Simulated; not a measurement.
Harmonic frequencies (cm⁻¹) at PBE0-D4/def2-TZVP from the program: 184, 233, 320, 429, 531, 695, 770, 837, 910, 1108, 1404, 1667, 2441, 3175, 3270.

Each molecule was computed in one conformer, which needn't be the lowest.

**Question.** Which molecule is it?
A. `[OH][AlH][AlH2]`
B. `[SiH3]C=[Se]`
C. `ClCC=[Se]`
D. `C=C(Cl)[SeH]`

**Answer.** D.

Wall times of runs on species here: PBE0-D4/def2-TZVP vibrational analysis (4 runs), 55 s to 2.5 min each. They ran on 2 threads of various Arm Neoverse and Intel Xeon processors. Shared hosts; development build.
